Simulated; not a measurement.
Computed with an electronic-structure code on PBE0-D4/def2-TZVP structures; ΔE is electronic, products minus reactants. CCSD(T)/CBS is the MP2 limit (def2-TZVPP, def2-QZVPP) plus CCSD(T) − MP2 in def2-TZVPP, frozen cores. This one scheme is used for every species. For Br outer-core shells are correlated without core-valence functions, which leaves a few kJ/mol of doubt a bond. Scalar relativity is left out up to krypton. One conformer a species, not always the lowest.

Consider the ligand exchange at the Al–S bond: `C[O][Al]([SH])[Br]` + H–F → `C[O][Al]([F])[Br]` + H₂S.

`C[O][Al]([SH])[Br]`:

```xyz
9

C    -1.133   -1.147   -0.164
O     0.089   -0.489    0.028
Al    0.604    1.101    0.077
S     2.695    1.535    0.416
Br   -0.849    2.790   -0.207
H    -1.363   -1.764    0.710
H    -1.962   -0.447   -0.320
H    -1.067   -1.802   -1.037
H     2.988    0.224    0.496
```

H–F:

```xyz
2

F    -0.372    0.255   -0.090
H     0.372   -0.255    0.090
```

`C[O][Al]([F])[Br]`:

Cartesian coordinates in Å:
```
C 1.155 -0.610 0.119
O 0.069 -0.187 -0.659
Al -1.344 0.650 -0.397
F -2.353 0.920 -1.655
Br -1.903 1.418 1.624
H 1.057 -0.312 1.169
H 2.080 -0.180 -0.276
H 1.239 -1.699 0.075
```

H₂S:

Cartesian coordinates in Å:
```
S 0.607 0.052 0.114
H -0.114 -0.626 -0.792
H -0.493 0.574 0.678
```

```tsv
species	CCSD/CBS(def2) energy (Eh)
`C[O][Al]([SH])[Br]`	-3328.86703
H–F	-100.38944
`C[O][Al]([F])[Br]`	-3030.31672
H₂S	-398.96478
```

**Question.** Work out ΔE.

**Answer.** ΔE = (-3030.31672) + (-398.96478) − (-3328.86703) − (-100.38944) = -0.02503 Eh = -15.7 kcal/mol. CCSD(T)/CBS gives -14.9 kcal/mol.

**Question.** What do rigid-rotor, harmonic-oscillator terms from PBE0-D4/def2-TZVP frequencies (298.15 K, 1 bar) make of the CCSD(T)/CBS value? (Estimate.)

**Answer.** The program gave: ΔZPE = -0.8 kcal/mol, ΔH = -16.0 kcal/mol, ΔS = 10 J/(mol·K), ΔG = -16.7 kcal/mol.

Largest T1 diagnostic among the species: 0.010.

At CCSD(T), def2-SVP lies −2.9 kcal/mol from the extrapolated value and def2-TZVPP −0.5 kcal/mol. Leaving LDA and LC-ωPBE aside and taking each functional with its dispersion term where it has one, the values, not all of them listed here, spread over 4.6 kcal/mol, from CAM-B3LYP-D4 to HSE06-D4. LDA lies +0.8 kcal/mol from PBE without D4. The D4 term adds +1.6 kcal/mol with B3LYP and +0.9 kcal/mol with PBE0; it sums over pairs of atoms, weighted by their polarisabilities, and B3LYP, whose exchange is more repulsive, gets the larger term.

B3LYP here is the variant with VWN-RPA as its local correlation; programs differ in this.

Wall-clock times of runs on species here (2 to 9 atoms): PBE0-D4/def2-TZVPP single point (4 runs), 0.15 to 3.2 s each on 2 to 4 threads; B3LYP-D4/def2-TZVPP single point (4 runs), 0.25 to 4.9 s each on 2 to 4 threads; HSE06-D4/def2-TZVPP single point (2 runs), 3.5 to 3.6 s each on 4 threads; CCSD(T)/def2-QZVPP single point (2 runs), 0.75 to 8 s each on 2 threads; MP2/def2-QZVPP single point (2 runs), 19 to 20 s each on 4 threads; CCSD(T)/def2-TZVPP single point (4 runs), 0.25 s to 3 min each on 2 to 4 threads. The processor wasn't recorded. The program was a development build.
